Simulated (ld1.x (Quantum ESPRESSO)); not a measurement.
Logarithmic derivatives: Cm, TM

ld1.x (Quantum ESPRESSO) 7.5 input, shortened:

```
&input
   title='Cm', zed=96., rel=1, dft='PZ', iswitch=3,
   config='[Rn] 5f7 6d1 7s2 7p0'
 /
 &inputp
   pseudotype=2, tm=.true., lloc=-1, rcloc=2.35,
   nlcc=.true., new_core_ps=.true., rcore=0.90
 /
4
7S  1  0   2.00   0.00  3.15  3.15  0.0
6P  2  1   6.00   0.00  2.95  2.95  0.0
6D  3  2   1.00   0.00  3.20  3.20  0.0
5F  4  3   7.00   0.00  1.20  1.20  0.0
 &test
   configts(1)='5f7 6p6 6d1 7s2 7p0'
 /
```

The phase is arctan(r·u′/u) with u = r·R(r), unwrapped; energies in Ry, scanned from -4 to 5 Ry. A pole is an energy at which the radial function vanishes at the test radius. The pseudo phase is shifted by a multiple of π to meet the all-electron one at the reference energy, and phase errors are pseudo minus all-electron; the curves can meet again beyond the range given. Levels narrower than the energy grid can be missing from the lists of poles.

```csv
channel,radius (bohr),reference energy (Ry),"poles, all-electron","poles, pseudo",unbroken range about the reference energy with phases within 0.05 rad,phase error 1 Ry above the reference energy (rad)
s,3.51,-0.35,0.90,"-3.44, 0.81, 3.53",-3.4 to 1.4,-0.014
p,3.51,-1.92,"-1.87, 2.23","-1.87, 2.11",below 3.3,-0.000
d,3.51,-0.16,"0.33, 4.30","0.32, 4.02",below 1.6,-0.003
f,3.51,-0.51,"-0.48, 2.64","-0.48, 2.81",below 0.9,+0.009
```

Note: ghost state, extra bound levels that the all-electron valence spectrum of the same l lacks: s at -47.1 eV. A true bound ghost makes a file unfit for plane-wave use.

Phases in the s channel:

| E (Ry) | all-electron | pseudo |
| --- | --- | --- |
| -4.00 | 1.425 | 4.553 |
| -3.52 | 1.403 | 4.530 |
| -3.04 | 1.385 | 1.384 |
| -2.56 | 1.361 | 1.360 |
| -2.08 | 1.326 | 1.325 |
| -1.60 | 1.268 | 1.265 |
| -1.12 | 1.142 | 1.139 |
| -0.64 | 0.686 | 0.683 |
| -0.16 | -0.939 | -0.941 |
| 0.32 | -1.413 | -1.422 |
| 0.80 | -1.551 | -1.569 |
| 1.28 | -1.630 | -1.669 |
| 1.76 | -1.699 | -1.819 |
| 2.24 | -1.788 | -2.837 |
| 2.72 | -1.971 | -4.485 |
| 3.20 | -2.712 | -4.657 |
| 3.68 | -4.139 | -4.733 |
| 4.16 | -4.465 | -4.795 |
| 4.64 | -4.575 | -4.875 |

Timing: the run behind this took 2.7 s on one thread (processor not recorded).
